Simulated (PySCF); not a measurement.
Species: 2,5-difluorophenol, C₆H₄F₂O.
Cartesian coordinates in Å at the GFN2-xTB level; atoms count from 1:
```xyz
13
C6H4F2O angstrom
O      2.4347   -0.4710   -0.2686
C      1.1228   -0.1854   -0.1391
C      0.6296    1.0303   -0.5986
C     -0.7176    1.3052   -0.4576
F     -1.1801    2.4864   -0.9069
C     -1.6055    0.4181    0.1248
C     -1.1206   -0.7940    0.5845
C      0.2218   -1.0758    0.4479
F      0.7158   -2.2620    0.8944
H      2.6158   -1.3477    0.0989
H      1.2958    1.7418   -1.0567
H     -2.6476    0.6750    0.2132
H     -1.7695   -1.5203    1.0460
```

A PySCF run (density fitting, gas phase, GFN2-xTB geometry) gave HOMO -3.76 eV, LUMO 2.86 eV, dipole 1.33 D.

Question: Which of these levels was it?
A. PBE0/pcSseg-1
B. PBE0/STO-3G
C. PBE0/aug-cc-pVDZ
D. PBE0/def2-SVPD
E. BHandHLYP/6-31G*

Answer: B. It is PBE0/STO-3G. All candidates on this geometry:

| level and settings | kind | basis functions | SCF cycles | E (Eh) | HOMO (eV) | LUMO (eV) | dipole (D) |
| --- | --- | --- | --- | --- | --- | --- | --- |
| PBE0/aug-cc-pVDZ, level shift 0.2 Eh, energy threshold 1e-07 Eh | global hybrid | 243 | 9 | -505.4774 | -6.89 | -0.67 | 1.33 |
| PBE0/def2-SVPD | global hybrid | 221 | 14 | -505.0661 | -6.99 | -0.71 | 1.36 |
| PBE0/pcSseg-1 | global hybrid | 173 | 14 | -505.3567 | -6.94 | -0.62 | 1.40 |
| PBE0/STO-3G | global hybrid | 49 | 13 | -498.6978 | -3.76 | 2.86 | 1.33 |
| BHandHLYP/6-31G*, grid level 4 | global hybrid | 134 | 13 | -505.6771 | -7.54 | 0.87 | 1.44 |

The nearest other candidate, by the summed differences of HOMO and LUMO, is BHandHLYP/6-31G*: its HOMO differs by -3.78 eV and its LUMO by -1.99 eV. Cycle counts include a coarse-grid stage where the run had one. All basis functions are spherical, in the Pople sets too.

Wall time of the runs with 13 atoms in the input: PBE0/STO-3G indirect spin-spin coupling, 3.7 s; PBE0/pcSseg-1 NMR shielding, 16 s; TDDFT BHandHLYP/6-31G*, 18 s; TDDFT PBE0/def2-SVPD, 25 s; PBE0/aug-cc-pVDZ NMR shielding, 32 s. They ran on one thread of AMD EPYC 9R14. Each time covers all that its run computed. The hosts were shared with other jobs, which can slow a run.
